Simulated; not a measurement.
Reactions of CH₇NSi₂, SMILES `N[SiH]1C[SiH2]1`.

Program: an electronic-structure code. Geometries: PBE0-D4/def2-TZVP. ΔE: electronic, gas phase. CCSD(T)/CBS adds triple-zeta CCSD(T) − MP2 to the extrapolated MP2 energy (def2 sets, frozen cores). This one scheme is used for every species, atoms too. DFT in def2-TZVPP. No spin–orbit coupling; open shells (•) take unrestricted orbitals. Spin–orbit coupling would lower the free atoms: a little for C, Si. Bonds to Se are less sure, by a few kJ/mol each and by 10 to 20 or more in all where they break to atoms, as the def2 sets lack core-valence functions. Scalar relativity is left out up to krypton. Each species was taken in one conformer, which may not be the lowest. Close contacts that the SMILES don't draw, and that count in the energies: H···Si 1.63 Å in `O[SiH]1C[SiH2]1`.

| reaction | CCSD(T)/CBS(def2) (kJ/mol) |
| --- | --- |
| `N[SiH]1C[SiH2]1` + H₂ → `C1[SiH2][SiH2]1` + NH₃ | ? |
| `N[SiH]1C[SiH2]1` + H₂O → `O[SiH]1C[SiH2]1` + NH₃ | ? |
| `N[SiH]1C[SiH2]1` → `N=C([SiH3])[SiH3]` | 98 |
| `N[SiH]1C[SiH2]1` → C• + 7 H• + N• + 2 Si• | ? |
| `N[SiH]1C[SiH2]1` → `[SiH3]C1N[SiH2]1` | 86 |
| `N[SiH]1C[SiH2]1` + H₂Se → `[SeH][SiH]1C[SiH2]1` + NH₃ | -29 |
| `N[SiH]1C[SiH2]1` → `C1N[SiH2][SiH2]1` | 9 |
| `N[SiH]1C[SiH2]1` + `BO` → `OB[SiH]1C[SiH2]1` + NH₃ | 44 |
| `N[SiH]1C[SiH2]1` + H₂S → `S[SiH]1C[SiH2]1` + NH₃ | -20 |
| `N[SiH]1C[SiH2]1` + HCl → `Cl[SiH]1C[SiH2]1` + NH₃ | -51 |

(1) Fill in the missing values. (Best estimate.)

Largest T1 diagnostic: 0.015, for `OB[SiH]1C[SiH2]1`.

Answers

(1) Computed: `N[SiH]1C[SiH2]1` + H₂ → `C1[SiH2][SiH2]1` + NH₃: +19.2 kJ/mol; `N[SiH]1C[SiH2]1` + H₂O → `O[SiH]1C[SiH2]1` + NH₃: -17.1 kJ/mol; `N[SiH]1C[SiH2]1` → C• + 7 H• + N• + 2 Si•: +3672.5 kJ/mol.

Wall-clock times of runs on species here (2 to 12 atoms): PBE0-D4/def2-TZVPP single point (17 runs), 0.05 to 4.9 s each on 2 to 4 threads; PBE0-D4/def2-TZVP relaxation (17 runs), 0.15 to 46 s each on 2 to 4 threads; CCSD(T)/def2-TZVPP single point (17 runs), 0.1 s to 9.1 min each on 2 to 4 threads; PBE0-D4/def2-TZVP vibrational analysis (15 runs), 0.15 s to 3.5 min each on 2 threads. They ran on various AMD EPYC, Arm Neoverse and Intel Xeon processors (where recorded). Some hosts were shared, so the times are rough. The program was a development build.
